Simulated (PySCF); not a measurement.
C3H8AsF.
SMILES: `FCCC[AsH2]`

Torsions of this conformer, `[F:1][CH2:2][CH2:3][CH2:4][AsH2:5]`: F1–C2–C3–C4 -77°, C2–C3–C4–As5 63°, H–As5–C4–C3 -63°, H–As5–C4–C3 28°.

The closed-shell ground state was solved at several levels (PySCF, density fitting, gas phase). The structure is a single GFN2-xTB conformer in the gas phase; no vibrational or solvent corrections. The calculation is non-relativistic and has no spin–orbit coupling, an omission that weighs most on arsenic.

| level | basis functions | total energy (Eh) | HOMO (eV) | LUMO (eV) | gap (eV) | dipole (D) |
| --- | --- | --- | --- | --- | --- | --- |
| CAM-B3LYP/def2-SVPD | 185 | -2454.4342 | -8.33 | 1.13 | 9.46 | 2.49 |
| PBE0/pcSseg-1 | 149 | -2454.0594 | -7.04 | 0.81 | 7.85 | 2.47 |

**Question.** Estimate the row for B3LYP/pcJ-1 (pcSseg-1 on As), a basis of 229 functions; the other rows only guide the guess.

**Answer.** Total energy -2454.6595 Eh, HOMO -6.82 eV, LUMO 0.58 eV, gap 7.40 eV, dipole 2.43 D.

**Question.** Over all these levels, which gives the widest orbital gap and which the narrowest?

**Answer.** CAM-B3LYP/def2-SVPD (range-separated hybrid) has the widest, 9.46 eV, and B3LYP/pcJ-1 (pcSseg-1 on As) (global hybrid, 20 % exact exchange) the narrowest, 7.40 eV. Functional and basis both differ between the two, so the spread mixes both effects.

**Question.** How far do the dipole and the HOMO energy spread over the levels?

**Answer.** The dipole runs from 2.43 to 2.49 D (mean 2.46 D) and the HOMO from -8.33 to -6.82 eV.

Cost: 3 timed runs behind this (inputs of 13 atoms) needed 11 to 28 s of wall time each, on one thread (processor not recorded). Among them: PBE0/pcSseg-1 NMR shielding, 11 s; TDDFT CAM-B3LYP/def2-SVPD, 22 s. The times give a sense of scale, and aren't a controlled comparison.
